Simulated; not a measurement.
Trial structure: C2H8Al2 (intended: SMILES [CH3][AlH][CH2][AlH2]), bond C3-H9 stretched by 0.5 A.

```xyz
12

C     -1.6722     1.2449     0.3132
Al    -1.0375    -0.6227     0.0461
C      0.8566    -1.0874     0.4405
Al     2.0513     0.0239    -0.6995
H     -2.7454     1.3137     0.0414
H     -1.0818     1.9294    -0.3300
H     -1.5393     1.5303     1.3768
H     -2.0412    -1.7415    -0.4916
H      1.1067    -2.6459     0.1268
H      1.0716    -0.8842     1.5096
H      3.0475    -0.6768    -1.7317
H      1.9836     1.6162    -0.6016
```
Charge 0, spin multiplicity 1.

Method: PBE/def2-TZVP, restricted.

After 39 energy evaluations the energy has fallen by 43.0 kcal/mol and the intended bonds are there. Against the start: Newly counted as bonds: C3–H9 (1.61 → 1.10 Å). The end point (C1): minimum.

Final geometry:
Bond lengths (Å): C1–Al2 1.965, C1–H5 1.102, C1–H6 1.100, C1–H7 1.103, Al2–C3 1.957, Al2–H8 1.603, C3–Al4 1.945, C3–H9 1.104, C3–H10 1.104, Al4–H11 1.599, Al4–H12 1.600; angles (°): Al2–C1–H5 111.3, Al2–C1–H6 113.3, Al2–C1–H7 110.3, H5–C1–H6 108.2, H5–C1–H7 106.1, H6–C1–H7 107.3, C1–Al2–C3 121.7, C1–Al2–H8 119.8, C3–Al2–H8 118.4, Al2–C3–Al4 118.0, Al2–C3–H9 106.7, Al2–C3–H10 106.9, Al4–C3–H9 107.6, Al4–C3–H10 107.4, H9–C3–H10 110.2, C3–Al4–H11 120.5, C3–Al4–H12 119.9, H11–Al4–H12 119.6.

Bonds are judged by distance (1.2 times the sum of covalent radii, 1.32 for bridging hydrogen, 1.5 where pieces are held stiffly; atoms across a flat four-ring of two O, N, S or halogen bridges, and doubly bridged s-block atoms, are not joined).
